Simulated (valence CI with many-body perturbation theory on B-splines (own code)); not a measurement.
Hyperfine factors and g values of Ds79+

Calculated by valence CI with perturbative core correlation (CI+MBPT): three valence electrons over a frozen Dirac-Fock core [Ar] 3d10, radial functions for each j: 11 s, 11 p, 10 d, 8 f, 5 g, 2 h, with the one-electron correlation potential Σ1 (screened to all orders), the two-electron term Σ2, the three-electron term Σ3, Breit, model QED; selected single and double excitations, second order for the rest, scaled by the run's own slope (own B-spline code, finite nucleus).

The last digits are not significant, and no measured levels were compared; by estimate large intervals hold to a few tenths of a per cent, small ones and those within an open d or f shell to about a per cent.

A/g_I is the dipole constant over the nuclear g factor μ/I (μ in nuclear magnetons, uniformly magnetised nucleus), B/Q the quadrupole constant per barn. Both hold the static response of the core; the bare values leave it out. Large factors of s and p1/2 electrons are usually good to 5 to 10 %; those of open d and f shells near neutrality can be off by tens of per cent, and small factors of p3/2, d and f electrons come from cancelling terms and can be off by a factor of two or in sign, in half-filled shells by more. B is blank for J = 1/2, where it vanishes, and for nearly pure S terms. Energies count from the lowest level.

Levels are named by their leading jj configuration (3d3/2^4 stands for four electrons in 3d with j = 3/2), which in mixed levels can hold well under half, so a name can repeat and another be missing. Letters in brackets count levels of one name in rising energy.

```tsv
Level	E (× 10³ cm⁻¹)	g	A/g_I (MHz)	A/g_I bare	B/Q (MHz/b)	B/Q bare
(4s^2 4p1/2) J=1/2	0.00	0.644	7930000	7750000		
(4s 4p1/2^2) J=1/2	1654.2	2.022	1.87e+07	1.82e+07		
(4s^2 4p3/2) J=3/2	6987.4	1.320	287000	276000	682000	667000
(4s 4p1/2 4p3/2) J=3/2 [a]	8431.3	1.609	3370000	3280000	562000	549000
(4s 4p1/2 4p3/2) J=5/2	8559.1	1.322	5490000	5350000	617000	604000
(4s 4p1/2 4p3/2) J=3/2 [b]	8713.6	1.017	730000	710000	307000	301000
(4s 4p1/2 4p3/2) J=1/2	8739.0	1.304	-8370000	-8180000		
(4s^2 4d3/2) J=3/2	9410.6	0.796	111000	112000	135000	134000
(4p1/2^2 4p3/2) J=3/2	10360	1.304	374000	358000	642000	628000
(4s^2 4d5/2) J=5/2	10660	1.188	80100	80300	122000	120000
(4s 4p1/2 4d3/2) J=3/2 [a]	10730	0.515	-1320000	-1280000	125000	123000
(4s 4p1/2 4d3/2) J=5/2	10855	1.006	5400000	5270000	97500	97000
(4s 4p1/2 4d3/2) J=1/2	11039	0.424	-8620000	-8410000		
(4s 4p1/2 4d3/2) J=3/2 [b]	11079	1.229	4960000	4840000	85100	83900
(4s 4p1/2 4d5/2) J=5/2 [a]	12118	1.350	1550000	1510000	116000	114000
(4s 4p1/2 4d5/2) J=7/2	12222	1.226	3810000	3720000	66900	65400
(4s 4p1/2 4d5/2) J=5/2 [b]	12303	1.033	105000	106000	117000	114000
(4s 4p1/2 4d5/2) J=3/2	12322	1.120	-5150000	-5020000	62500	61200
(4p1/2^2 4d3/2) J=3/2	12616	0.781	148000	145000	130000	128000
(4s^2 4f5/2) J=5/2	13074	0.845	23700	28000	41100	36900
(4s^2 4f7/2) J=7/2	13490	1.132	53100	54100	44200	36900
(4p1/2^2 4d5/2) J=5/2	13988	1.184	-11000	-5380	103000	100000
(4s 4p1/2 4f5/2) J=5/2 [a]	14512	0.696	-1010000	-978000	38200	34000
(4s 4p1/2 4f5/2) J=7/2	14622	0.987	3790000	3700000	-3560	-6810
(4s 4p1/2 4f5/2) J=5/2 [b]	14686	1.058	2520000	2460000	59700	56000
(4s 4p1/2 4f5/2) J=3/2	14692	0.650	-5270000	-5140000	4820	2840
(4s 4p1/2 4f7/2) J=7/2 [a]	14955	1.220	784000	769000	34500	27300
(4s 4p1/2 4f7/2) J=9/2	15065	1.175	2970000	2900000	-16700	-22700
(4s 4p1/2 4f7/2) J=7/2 [b]	15100	1.048	135000	135000	73100	66100
(4s 4p1/2 4f7/2) J=5/2	15122	1.067	-3650000	-3560000	9090	4070
(4s 4p3/2^2) J=5/2	15487	1.444	3980000	3880000	72100	70600
(4s 4p3/2^2) J=1/2	15719	1.961	1.87e+07	1.83e+07		
(4s 4p3/2^2) J=3/2	15761	1.187	-3390000	-3320000	-55000	-53900
(4p1/2^2 4f5/2) J=5/2	16376	0.844	40500	41500	16000	12200
(4p1/2^2 4f7/2) J=7/2	16822	1.131	13500	18400	11000	4270
(4p1/2 4p3/2^2) J=3/2	17279	1.447	-1150000	-1130000	15600	15300
(4p1/2 4p3/2^2) J=5/2	17298	1.180	1930000	1880000	15300	15000
(4p1/2 4p3/2^2) J=1/2	17413	0.653	8010000	7820000		
(4s 4p3/2 4d3/2) J=3/2 [a]	17840	1.262	1780000	1740000	3660	2700
(4s 4p3/2 4d3/2) J=1/2 [a]	17844	2.187	8510000	8290000
```

Cost: the run behind this took 1.8 min of wall time on one thread of Arm Neoverse V1. The host was shared with other jobs, which can slow a run.
